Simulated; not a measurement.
# Ligand exchange: C4H9Br + BH2(NH2) → C4H11N + BH2Br

Species: C4H9Br (1-bromobutane) `CCCCBr`, singlet; BH2(NH2), singlet; C4H11N (butylamine) `CCCCN`, singlet; BH2Br `BBr`, singlet. The partners trade Br for NH2: C–Br and B–NH2 bonds give way to C–NH2 and B–Br.

Shapes, held fixed at every level: PBE0-D4/def2-TZVP. Flexible molecules stand in one conformer, not always the lowest. Programs: an electronic-structure code. Electronic energies: no zero-point or thermal term.

| level | kind | ΔE (kJ/mol) | less CCSD(T)/def2-TZVPP |
| --- | --- | --- | --- |
| PBE-D4/def2-TZVPP | GGA | +92.1 | +4.9 |
| B3LYP-D4/def2-TZVPP | global hybrid | +94.0 | +6.8 |
| wB97M-V/def2-TZVPP | range-separated hybrid | +91.0 | +3.8 |
| wB97X-V/def2-TZVPP | range-separated hybrid | +87.1 | -0.1 |
| MP2/def2-TZVPP | perturbation theory | +89.6 | +2.4 |
| CCSD/def2-TZVPP | coupled cluster or CI | +85.8 | -1.4 |
| CCSD(T)/def2-TZVPP | coupled cluster or CI | +87.2 | 0.0 |

The highest level, CCSD(T)/def2-TZVPP, gives ΔE = +87.2 kJ/mol; the levels span +85.8 to +94.0. The column of differences is taken from that level and isn't an error. No measured value is set beside it here. Relativity is left out for Br unless named. Correlated rows may include outer-core shells of Br, which these sets cover unevenly.

Run times: 23 timed runs behind this (inputs of 4 to 16 atoms) took 0.7 s to 2.9 min of wall time each (median 4.6 s), on 2 to 4 threads of AMD EPYC 7R13 or Intel Xeon 6975P-C (where recorded), plus one NVIDIA H100 GPU for 6 of the runs. Some hosts and some GPUs were shared with other jobs. The program was a development build.
